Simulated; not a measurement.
Results of a calculation; reference values are marked as such.
Er, configuration [Kr] 4d10 4f12 5s1.75 5p6 6s2 6p0.25 (fractional occupations, a model configuration). Code: a radial shooting solver on a logarithmic mesh with Libxc functionals. Model: Dirac Kohn-Sham, Wu-Cohen GGA, spin-unpolarised, spherical densities, point nucleus; open shells fill j = l - 1/2 first.

Radial electron density D(r) = 4 pi r^2 rho(r):

r (bohr)  D(r) (e/bohr)
0.002685          23.92
0.003176          29.94
0.003727          36.67
0.004373          44.33
0.005132          52.80
0.006023          61.79
0.007068          70.86
0.008361          79.78
0.009811          86.92
0.01151           91.94
0.01351           94.21
0.01586           93.55
0.01861           90.50
0.02201           86.25
0.02583           83.47
0.03031           84.27
0.03557           90.11
0.04174           100.5
0.04938           112.8
0.05795           120.7
0.068             120.6
0.0798            112.1
0.09365           100.2
0.1099            93.01
0.13              96.00
0.1526            105.1
0.179             109.1
0.2101            98.95
0.2465            77.13
0.2893            56.99
0.3422            50.09
0.4016            55.31
0.4713            59.96
0.5531            55.25
0.6491            42.73
0.7678            28.98
0.901             20.13
1.057             15.22
1.241             11.92
1.456             8.765
1.709             5.718
2.021             3.234
2.372             1.823
2.784             1.162
3.267            0.8852
3.834            0.7080
4.499            0.5153
5.322            0.3041
6.245            0.1504
7.329           0.06340
8.6             0.02304
10.09          0.007203
11.84          0.001940
14.01         0.0004104

D(r) has 4 maxima, at r = 0.0141, 0.0628, 0.175, 0.475 bohr, and minima at 0.0273, 0.114, 0.337 bohr, inside which lie 2.02, 11.18, 29.57 electrons.

Run time: the run behind this took 0.29 s of wall time on one thread (processor not recorded).
